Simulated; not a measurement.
Reactions of CCl3GeNO, SMILES `O=C=[N][Ge]([Cl])([Cl])[Cl]`.

Gas-phase electronic energies from the program, PBE0-D4/def2-TZVP geometries. CBS: MP2 limit from def2 TZ/QZ plus the TZ coupled-cluster correction, frozen cores. This one scheme is used for every species, atoms too. For atomizations the MP2-based limit and the directly extrapolated one differ by several kJ/mol either way, and by 10 to 25 for some Ge, Se and Sn compounds, so smaller differences from it don't rank the levels. No spin–orbit coupling; open shells (•) take unrestricted orbitals. Spin–orbit coupling would lower the free atoms: a little for C, Cl, O; clearly for Ge. Elements past krypton have def2 core potentials. For Ge, I, Se outer-core shells are correlated without core-valence functions, so the limit isn't a true one: a few kJ/mol of doubt a bond, and 10 to 20 or more in all where bonds break to atoms. Scalar relativity is left out up to krypton. Each species was taken in one conformer, which may not be the lowest.

| reaction | CCSD/CBS(def2) (kJ/mol) | CCSD(T)/CBS(def2) (kJ/mol) |
| --- | --- | --- |
| `O=C=[N][Ge]([Cl])([Cl])[Cl]` + H–F → `O=C=[N][Ge]([F])([Cl])[Cl]` + HCl | 8 | 10 |
| `O=C=[N][Ge]([Cl])([Cl])[Cl]` + H₂O → `[OH][Ge]([Cl])([Cl])[Cl]` + `N=C=O` | 7 | 7 |
| `O=C=[N][Ge]([Cl])([Cl])[Cl]` + `CCNC` → `CC[N](C)[Ge]([Cl])([Cl])[Cl]` + `N=C=O` | 14 | 9 |
| `O=C=[N][Ge]([Cl])([Cl])[Cl]` + HI → `[Cl][Ge]([Cl])([Cl])[I]` + `N=C=O` | -35 | -37 |
| `O=C=[N][Ge]([Cl])([Cl])[Cl]` + H–F → `[F][Ge]([Cl])([Cl])[Cl]` + `N=C=O` | -11 | -10 |
| `O=C=[N][Ge]([Cl])([Cl])[Cl]` + HCl → `[Cl][Ge]([Cl])([Cl])[Cl]` + `N=C=O` | -21 | -22 |
| `O=C=[N][Ge]([Cl])([Cl])[Cl]` + H₂Se → `[Cl][Ge]([Cl])([Cl])[SeH]` + `N=C=O` | -18 | -20 |
| `O=C=[N][Ge]([Cl])([Cl])[Cl]` + H₂ → `O=C=[N][GeH]([Cl])[Cl]` + HCl | 36 | 41 |
| `O=C=[N][Ge]([Cl])([Cl])[Cl]` → C• + 3 Cl• + Ge• + N• + O• | 2647 | 2740 |

Largest T1 diagnostic: 0.018, for `N=C=O`.

Wall times of runs on species here (2 to 16 atoms): PBE0-D4/def2-TZVP relaxation (17 runs), 0.15 to 52 s each on 2 to 4 threads, plus one NVIDIA H100 GPU for 2 of the runs; PBE0-D4/def2-TZVP vibrational analysis (16 runs), 0.15 s to 4.3 min each on 2 to 4 threads, plus one NVIDIA H100 GPU for one of the runs. They ran on various AMD EPYC, Arm Neoverse and Intel Xeon processors (where recorded). Some hosts and some GPUs were shared with other jobs. The program was a development build.
